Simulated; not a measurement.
Mulliken charges of C$_{2}$H$_{6}$OSe (`CC(O)[SeH]`) from r2SCAN/def2-TZVPP (PBE0-D4/def2-TZVP geometry).

```
atom   x (Å)   y (Å)   z (Å)  charge (e)
  C1  -0.814   0.566  -0.092      -0.147
  C2   0.128  -0.611   0.018       0.150
  O3   0.826  -0.622   1.239      -0.333
 Se4   1.435  -0.665  -1.436      -0.096
  H5  -1.349   0.553  -1.042       0.056
  H6  -1.555   0.530   0.716       0.030
  H7  -0.265   1.506  -0.010       0.058
  H8  -0.421  -1.551  -0.127       0.049
  H9   0.190  -0.466   1.945       0.193
 H10   1.908   0.708  -1.209       0.040
```

Task: By hand: the dipole of these point charges (1 e Å = 4.8032 D).

Result: Σ q r = (-0.319, 0.093, 0.025) e Å, of length 0.333 e Å = 1.60 D.

Task: How does the dipole of the full density compare? (Estimate.)

Result: Computed: (-0.479, 0.194, 0.216) e Å, 2.69 D; the point charges give 0.59 times that, at 19° from its direction.

Point charges leave out the atoms' own dipoles, such as those of lone pairs, and Mulliken's split depends on the basis, so the two needn't agree.

Wall-clock times of runs on this molecule (10 atoms): PBE0-D4/def2-TZVPP single point, 2.2 s; PBE0-D4/def2-TZVP relaxation, 23 s. They ran on 4 threads of Arm Neoverse V2. The hosts were shared with other jobs. The program was a development build.
